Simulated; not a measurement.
Reaction (substitution at a C–F bond): `C#C[CH](F)[SnH3]` + HCl → `C#C[CH](Cl)[SnH3]` + H–F

Program: an electronic-structure code. Geometries: PBE0-D4/def2-TZVP. ΔE: electronic, gas phase. CCSD(T)/CBS adds triple-zeta CCSD(T) − MP2 to the extrapolated MP2 energy (def2 sets, frozen cores). This one scheme is used for every species. Functionals use def2-TZVPP. B3LYP here is the variant with VWN-RPA as its local correlation; programs differ in this. Elements past krypton have def2 core potentials. For Sn outer-core shells are correlated without core-valence functions, which leaves a few kJ/mol of doubt a bond.

Problem. Is it downhill or uphill in electronic energy at CCSD(T)/CBS, and by how much? (Best estimate.)

Solution. The calculation gave: Downhill: ΔE = -40.1 kJ/mol.

Problem. What do these levels give: B3LYP-D4, B2PLYP, HF/def2-TZVPP, CCSD/def2-TZVPP, CCSD(T)/def2-TZVPP, HF/CBS(def2)? (Estimate.)

Solution. Computed: B3LYP-D4 -25.7, B2PLYP -27.4, HF/def2-TZVPP -15.5, CCSD/def2-TZVPP -30.2, CCSD(T)/def2-TZVPP -33.3, HF/CBS(def2) -15.9 kJ/mol.

Largest T1 diagnostic among the species: 0.013.

In def2-TZVPP, CCSD(T) changes the Hartree–Fock value by −17.9 kJ/mol (the triples alone add −3.2 kJ/mol) and MP2 changes it by −32.5 kJ/mol. From PBE to PBE0 (25 % exact exchange), in def2-TZVPP and without D4, ΔE moves by −3.6 kJ/mol.

Wall-clock times of runs on species here (2 to 10 atoms): PBE0-D4/def2-TZVPP single point (4 runs), 0.15 to 2.9 s each; CCSD(T)/def2-TZVPP single point (4 runs), 0.25 s to 3.1 min each. They ran on 2 to 4 threads of AMD EPYC 9R45 or Arm Neoverse V2 (where recorded). Some hosts were shared with other jobs. The program was a development build.
